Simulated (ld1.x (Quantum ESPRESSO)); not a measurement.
Fr: PAW pseudisation with PBE, scalar-relativistic reference atom.

Fr, PAW, made with ld1.x (Quantum ESPRESSO) 7.5 (PBE, scalar-relativistic). Core [Xe] 4f14 5d10, reference 6s2 6p6 7s1 7p0. Waves: 6s (bound): rcut 2.25, rcutus 2.55 bohr; 7s (bound): rcut 2.25, rcutus 2.55 bohr; 6p (bound): rcut 3.35, rcutus 4.00 bohr; 7p (bound, empty): rcut 3.35, rcutus 4.00 bohr; 6d channel at 0.3 Ry: rcut 3.40, rcutus 3.75 bohr; 6d channel at 0.7 Ry: rcut 3.40, rcutus 3.75 bohr. Local part: all-electron potential smoothed inside 3.50 bohr (lloc = -1). Core correction: Bessel-smoothed model core inside 1.75 bohr. Augmentation charge: GAUSS, radius 2.60 bohr.

All-electron outer shells of the reference configuration (PBE, scalar-relativistic, ld1.x):

```csv
shell,level (eV),outermost node (bohr),outermost maximum (bohr)
5d,-57.62,0.47,0.90
6s,-28.45,0.88,1.58
6p,-12.21,1.01,1.93
7s,-2.17,2.12,4.58
7p,-0.61,2.81,7.00
```

(1) Is the overlap operator S = 1 + Σ q|β⟩⟨β| positive definite (Bessel basis up to 400 Ry)?

Results:

(1) No: its lowest eigenvalue is -470.300, in the p channel, so the generalised eigenproblem breaks down once the basis is large enough.

Test run stopped at test 1 of 5 (negative rho).

The ghost test of this file was not conclusive. Its overlap operator is not positive definite in a basis up to 400 Ry (lowest eigenvalue s -1.16, p -470.30), so the file is unfit for use: the generalised eigenproblem breaks down once the basis is large enough, and its test numbers describe a broken file.

Cost: the run behind this needed 1.4 s (wall time) on one thread (processor not recorded).
